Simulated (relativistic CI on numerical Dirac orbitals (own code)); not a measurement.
# Level scheme of Es21+

These numbers are calculated, not measured: Dirac-Coulomb-Breit CI, separate exchange-only KLI orbitals for each configuration, model QED (radiative potential, 1s self-energy scaled to tabulated hydrogen-like ionisation energies), unscaled Slater integrals (own radial code, finite nucleus).

Configurations in the expansion (outside the closed core [Kr] 4d10 4f14): 5s2.5p6.5d10, 5s2.5p6.5d9.5f, 5s2.5p6.5d9.6s, 5s2.5p6.5d9.5g, 5s2.5p5.5d10.5f, 5s2.5p6.5d9.6p, 5s2.5p6.5d9.6d, 5s2.5p5.5d10.5g, 5s.5p6.5d10.5f, 5s2.5p5.5d10.6s, 5s2.5p6.5d9.7s, 5s2.5p6.5d9.6f, 5s2.5p6.5d9.7p, 5s2.5p5.5d10.6p, 5s.5p6.5d10.5g, 5s2.5p6.5d9.7d, 5s2.5p6.5d9.6g, 5s2.5p6.5d9.8s. Double excitations out of closed p, d and f shells are left out; levels of such configurations are missing from the list, as are those of other unlisted configurations, and high levels can miss mixing partners.

| No. | Configuration | Term | J | E (eV) | % | Next component (%) | jj configuration (%) |
| --- | --- | --- | --- | --- | --- | --- | --- |
| 1 | 5s2.5p6.5d10 | 1S | 0 | 0.000 | 100 |  | closed (100) |
| 2 | 5s2.5p6.5d9.6s | 3D | 3 | 128.578 | 100 |  | 5d5/2^5 6s (100) |
| 3 | 5s2.5p6.5d9.6s | 1D | 2 | 129.645 | 54 | 46 3D | 5d5/2^5 6s (100) |
| 4 | 5s2.5p6.5d9.5f | 3P° | 0 | 136.424 | 100 |  | 5d5/2^5 5f5/2 (100) |
| 5 | 5s2.5p6.5d9.5f | 3P° | 1 | 138.035 | 82 | 18 3D° | 5d5/2^5 5f5/2 (87) |
| 6 | 5s2.5p6.5d9.5f | 3D° | 2 | 140.801 | 49 | 39 3P° | 5d5/2^5 5f5/2 (78) |
| 7 | 5s2.5p6.5d9.5f | 3H° | 5 | 140.803 | 59 | 38 1H° | 5d5/2^5 5f5/2 (99) |
| 8 | 5s2.5p6.5d9.5f | 3H° | 6 | 142.598 | 100 |  | 5d5/2^5 5f7/2 (100) |
| 9 | 5s2.5p6.5d9.5f | 3F° | 3 | 142.707 | 58 | 27 3D° | 5d5/2^5 5f5/2 (90) |
| 10 | 5s2.5p6.5d9.5f | 3G° | 4 | 143.230 | 47 | 20 1G° | 5d5/2^5 5f5/2 (97) |
| 11 | 5s2.5p6.5d9.5f | 1D° | 2 | 143.602 | 51 | 28 3F° | 5d5/2^5 5f7/2 (77) |
| 12 | 5s2.5p6.5d9.6s | 3D | 1 | 144.259 | 100 |  | 5d3/2^3 5d5/2^6 6s (100) |
| 13 | 5s2.5p6.5d9.6s | 3D | 2 | 145.049 | 54 | 46 1D | 5d3/2^3 5d5/2^6 6s (100) |
| 14 | 5s2.5p6.5d9.5f | 3F° | 4 | 145.699 | 62 | 32 1G° | 5d5/2^5 5f7/2 (98) |
| 15 | 5s2.5p6.5d9.5f | 3G° | 5 | 146.842 | 79 | 19 1H° | 5d5/2^5 5f7/2 (100) |
| 16 | 5s2.5p6.5d9.5f | 1F° | 3 | 147.663 | 42 | 41 3D° | 5d5/2^5 5f7/2 (88) |
| 17 | 5s2.5p6.5d9.5f | 3D° | 1 | 149.980 | 80 | 17 3P° | 5d5/2^5 5f7/2 (48) |
| 18 | 5s2.5p6.5d9.5f | 3H° | 4 | 155.868 | 78 | 17 1G° | 5d3/2^3 5d5/2^6 5f5/2 (97) |
| 19 | 5s2.5p6.5d9.5f | 1D° | 2 | 156.742 | 48 | 25 3F° | 5d3/2^3 5d5/2^6 5f5/2 (71) |
| 20 | 5s2.5p6.5d9.5f | 3D° | 2 | 158.516 | 47 | 34 3F° | 5d3/2^3 5d5/2^6 5f7/2 (70) |
| 21 | 5s2.5p6.5d9.5f | 1H° | 5 | 159.994 | 43 | 39 3H° | 5d3/2^3 5d5/2^6 5f7/2 (99) |
| 22 | 5s2.5p6.5d9.5f | 3G° | 3 | 160.114 | 71 | 15 3F° | 5d3/2^3 5d5/2^6 5f5/2 (80) |
| 23 | 5s2.5p6.5d9.5f | 1F° | 3 | 161.945 | 42 | 29 3D° | 5d3/2^3 5d5/2^6 5f7/2 (72) |
| 24 | 5s2.5p6.5d9.5f | 3G° | 4 | 162.208 | 47 | 31 1G° | 5d3/2^3 5d5/2^6 5f7/2 (98) |
| 25 | 5s2.5p6.5d9.6p | 3P° | 2 | 162.215 | 53 | 31 3D° | 5d5/2^5 6p1/2 (98) |
| 26 | 5s2.5p6.5d9.6p | 3F° | 3 | 163.078 | 42 | 31 1F° | 5d5/2^5 6p1/2 (91) |
| 27 | 5s2.5p6.5d9.6p | 3F° | 2 | 178.160 | 77 | 16 1D° | 5d3/2^3 5d5/2^6 6p1/2 (99) |
| 28 | 5s2.5p6.5d9.6p | 3D° | 1 | 178.273 | 41 | 27 1P° | 5d3/2^3 5d5/2^6 6p1/2 (85) |
| 29 | 5s2.5p6.5d9.5f | 1P° | 1 | 187.738 | 81 | 8 5s2.5p6.5d9.6p 3D° | 5d3/2^3 5d5/2^6 5f5/2 (47) |
| 30 | 5s2.5p6.5d9.6p | 3F° | 4 | 195.200 | 100 |  | 5d5/2^5 6p3/2 (100) |
| 31 | 5s2.5p6.5d9.6p | 1D° | 2 | 195.881 | 50 | 37 3P° | 5d5/2^5 6p3/2 (99) |
| 32 | 5s2.5p6.5d9.6p | 1P° | 1 | 196.074 | 62 | 33 3P° | 5d5/2^5 6p3/2 (96) |
| 33 | 5s2.5p6.5d9.6p | 3D° | 3 | 197.239 | 72 | 27 1F° | 5d5/2^5 6p3/2 (100) |
| 34 | 5s2.5p6.5d9.6p | 3P° | 0 | 209.352 | 100 |  | 5d3/2^3 5d5/2^6 6p3/2 (100) |
| 35 | 5s2.5p6.5d9.6p | 3D° | 1 | 211.354 | 47 | 43 3P° | 5d3/2^3 5d5/2^6 6p3/2 (99) |
| 36 | 5s2.5p6.5d9.6p | 3F° | 3 | 211.478 | 52 | 40 1F° | 5d3/2^3 5d5/2^6 6p3/2 (100) |
| 37 | 5s2.5p6.5d9.6p | 3D° | 2 | 212.602 | 54 | 22 1D° | 5d3/2^3 5d5/2^6 6p3/2 (100) |
| 38 | 5s2.5p6.5d9.6d | 3S | 1 | 244.061 | 50 | 42 3P | 5d5/2^5 6d3/2 (94) |
| 39 | 5s2.5p6.5d9.6d | 3G | 4 | 245.996 | 52 | 41 1G | 5d5/2^5 6d3/2 (100) |
| 40 | 5s2.5p6.5d9.6d | 3D | 2 | 246.344 | 50 | 32 3P | 5d5/2^5 6d3/2 (99) |
| 41 | 5s2.5p6.5d9.6d | 3F | 3 | 247.222 | 48 | 24 3D | 5d5/2^5 6d3/2 (99) |
| 42 | 5s2.5p6.5d9.6d | 1P | 1 | 250.693 | 55 | 21 3D | 5d5/2^5 6d5/2 (95) |
| 43 | 5s2.5p6.5d9.6d | 3G | 5 | 251.352 | 100 |  | 5d5/2^5 6d5/2 (100) |
| 44 | 5s2.5p6.5d9.6d | 3D | 3 | 252.513 | 59 | 36 1F | 5d5/2^5 6d5/2 (99) |
| 45 | 5s2.5p6.5d9.6d | 1D | 2 | 252.546 | 49 | 41 3P | 5d5/2^5 6d5/2 (99) |
| 46 | 5s2.5p6.5d9.6d | 3F | 4 | 253.162 | 81 | 18 1G | 5d5/2^5 6d5/2 (100) |
| 47 | 5s2.5p6.5d9.6d | 3P | 0 | 255.639 | 87 | 13 1S | 5d5/2^5 6d5/2 (75) |
| 48 | 5s2.5p6.5d9.6d | 3D | 1 | 261.475 | 48 | 41 1P | 5d3/2^3 5d5/2^6 6d3/2 (98) |
| 49 | 5s2.5p6.5d9.6d | 3G | 3 | 261.637 | 82 | 17 1F | 5d3/2^3 5d5/2^6 6d3/2 (99) |
| 50 | 5s2.5p6.5d9.6d | 3F | 2 | 263.265 | 64 | 31 1D | 5d3/2^3 5d5/2^6 6d3/2 (100) |
| 51 | 5s2.5p6.5d9.6d | 3P | 1 | 266.485 | 53 | 23 3D | 5d3/2^3 5d5/2^6 6d5/2 (97) |
| 52 | 5s2.5p6.5d9.6d | 3G | 4 | 267.560 | 48 | 40 1G | 5d3/2^3 5d5/2^6 6d5/2 (100) |
| 53 | 5s2.5p6.5d9.6d | 3D | 2 | 268.036 | 49 | 22 3P | 5d3/2^3 5d5/2^6 6d5/2 (99) |
| 54 | 5s2.5p6.5d9.6d | 3F | 3 | 268.756 | 52 | 27 1F | 5d3/2^3 5d5/2^6 6d5/2 (99) |
| 55 | 5s2.5p6.5d9.5g | 3D | 1 | 269.734 | 66 | 34 5s2.5p5.5d10.5f 3D | 5d5/2^5 5g7/2 (66) |
| 56 | 5s2.5p6.5d9.6d | 1S | 0 | 270.136 | 86 | 13 3P | 5d3/2^3 5d5/2^6 6d3/2 (75) |
| 57 | 5s2.5p6.5d9.5g | 3D | 2 | 272.419 | 60 | 23 5s2.5p5.5d10.5f 3D | 5d5/2^5 5g7/2 (47) |
| 58 | 5s2.5p5.5d10.6s | 3P° | 2 | 275.066 | 99 | 1 5s2.5p6.5d9.6p 3P° | 5p3/2^3 6s (99) |
| 59 | 5s2.5p6.5d9.5g | 3D | 3 | 275.639 | 43 | 22 3F | 5d5/2^5 5g9/2 (62) |
| 60 | 5s2.5p5.5d10.6s | 1P° | 1 | 276.463 | 66 | 34 3P° | 5p3/2^3 6s (99) |
| 61 | 5s2.5p6.5d9.5g | 3G | 3 | 278.803 | 34 | 29 1F | 5d5/2^5 5g7/2 (66) |
| 62 | 5s2.5p6.5d9.5g | 3G | 4 | 278.868 | 44 | 29 3F | 5d5/2^5 5g7/2 (50) |
| 63 | 5s2.5p6.5d9.5g | 3I | 7 | 278.998 | 100 |  | 5d5/2^5 5g9/2 (100) |
| 64 | 5s2.5p6.5d9.5g | 3G | 5 | 279.180 | 64 | 22 5s2.5p5.5d10.5f 3G | 5d5/2^5 5g9/2 (71) |
| 65 | 5s2.5p6.5d9.5g | 3I | 6 | 279.771 | 55 | 43 1I | 5d5/2^5 5g7/2 (99) |
| 66 | 5s2.5p6.5d9.5g | 1G | 4 | 281.844 | 46 | 23 3F | 5d5/2^5 5g9/2 (60) |
| 67 | 5s2.5p6.5d9.5g | 1H | 5 | 282.165 | 43 | 36 3H | 5d5/2^5 5g7/2 (91) |
| 68 | 5s2.5p6.5d9.5g | 3H | 6 | 282.359 | 80 | 15 1I | 5d5/2^5 5g9/2 (99) |
| 69 | 5s2.5p6.5d9.5g | 3F | 2 | 283.851 | 66 | 23 1D | 5d5/2^5 5g9/2 (53) |
| 70 | 5s2.5p5.5d10.5f | 3G | 4 | 288.813 | 36 | 35 1G | 5p3/2^3 5f5/2 (71) |

Energies count from the lowest computed level; ° marks odd parity. Filled j subshells are mostly left out of the jj labels.

The mean weight of the leading LS term, summed over parents, in these 70 levels is 63 %, and that of the leading jj configuration (from the same eigenvectors) 89 %, so jj coupling describes them better and the LS labels are nominal.

At this charge energies of transitions that change n are usually good to better than 1 %, and those within a shell (Δn = 0) to a few per cent.

LS names give the leading component of a level, which can be under half, so a name can repeat, a term be missing and a line seem to break the LS rules.

The calculation behind this took 2.2 s of wall time on one thread of Arm Neoverse V1. The host was shared with other jobs.
